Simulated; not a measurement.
Reactions of `OCF`.

Computed with an electronic-structure code on PBE0-D4/def2-TZVP structures; ΔE is electronic, products minus reactants. CBS: MP2 limit from def2 TZ/QZ plus the TZ coupled-cluster correction, frozen cores. This one scheme is used for every species, atoms too. DFT in def2-TZVPP. No spin–orbit coupling; open shells (•) take unrestricted orbitals. Spin–orbit coupling would lower the free atoms: a little for F. def2 core potentials past Kr. For Se, Sn outer-core shells are correlated without core-valence functions, so the limit isn't a true one: a few kJ/mol of doubt a bond, and 10 to 20 or more in all where bonds break to atoms. Scalar relativity is left out up to krypton. One conformer a species, not always the lowest.

| reaction | ωB97X-V (eV) | B2PLYP (eV) | ωB97M-V (eV) | CCSD(T)/CBS(def2) (eV) |
| --- | --- | --- | --- | --- |
| `OCF` + `[SiH3][SeH]` → `FC[Se][SiH3]` + H₂O | 0.07 | 0.04 | 0.03 | -0.05 |
| `OCF` + `COCF` → `FCCOCF` + H₂O | -0.20 | -0.19 | -0.23 | -0.30 |
| `OCF` + `BCl` → `OCBCl` + H–F | -0.43 | -0.44 | -0.49 | -0.58 |
| `OCF` + `[CH3]`• → `[O]CF`• + CH₄ | -0.18 | -0.07 | -0.13 | 0.04 |
| `OCF` + `[OH][SnH3]` → `OC[O][SnH3]` + H–F | 0.15 | 0.15 | 0.15 | 0.04 |
| `OCF` + F• → `[O]CF`• + H–F | -1.28 | -1.26 | -1.27 | -1.24 |

Largest T1 diagnostic: 0.021, for `[O]CF`•.

Wall-clock times of runs on species here (2 to 12 atoms): PBE0-D4/def2-TZVPP single point (14 runs), 0.15 to 2.7 s each; PBE0-D4/def2-TZVP vibrational analysis (12 runs), 0.8 s to 2.4 min each. They ran on 2 to 4 threads of various AMD EPYC, Arm Neoverse and Intel Xeon processors (where recorded). Some hosts were shared, and the program was a development build.
